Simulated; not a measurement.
Task: Isoelectronic series with 12 electrons, each ion in its NIST ground configuration. All-electron calculation, Dirac Kohn-Sham, PBE, spin-unpolarised, spherical densities, point nucleus. Program: a radial shooting solver on a logarithmic mesh with Libxc functionals. Total energies (hartree) and mean radii <r> (bohr):

| ion | configuration | E (hartree) | 3s1/2 | 2p3/2 |
|---|---|---|---|---|
| Mg | [Ne] 3s2 | -200.27996 | 3.150 | 0.6902 |
| Ca8+ | [Ne] 3s2 | -658.16505 | 0.9989 | 0.3243 |
| Ni16+ | [Ne] 3s2 | -1393.52866 | 0.6168 | 0.2127 |
| Kr24+ | [Ne] 3s2 | -2413.41573 | 0.4458 | 0.1582 |
| Ru32+ | [Ne] 3s2 | -3728.37056 | 0.3476 | 0.1257 |
| Te40+ | [Ne] 3s2 | -5352.86215 | 0.2834 | 0.1042 |
| Nd48+ | [Ne] 3s2 | -7306.2456 | 0.2378 | 0.08880 |
| Er56+ | [Ne] 3s2 | -9614.2606 | 0.2035 | 0.07723 |
| Os64+ | [Ne] 3s2 | -12311.3776 | 0.1765 | 0.06821 |
| Po72+ | [Ne] 3s2 | -15444.6062 | 0.1546 | 0.06096 |
| U80+ | [Ne] 3s2 | -19080.0179 | 0.1362 | 0.05500 |

Estimate the row of Fm88+ ([Ne] 3s2).

Result: E (hartree) -23314.7767; 3s1/2 0.1204; 2p3/2 0.05000.

Time and hardware: 12 timed runs behind this took 0.05 to 2.6 s of wall time each (median 0.05 s), on one thread of Arm Neoverse V2. The hosts were shared with other jobs, which can slow a run.
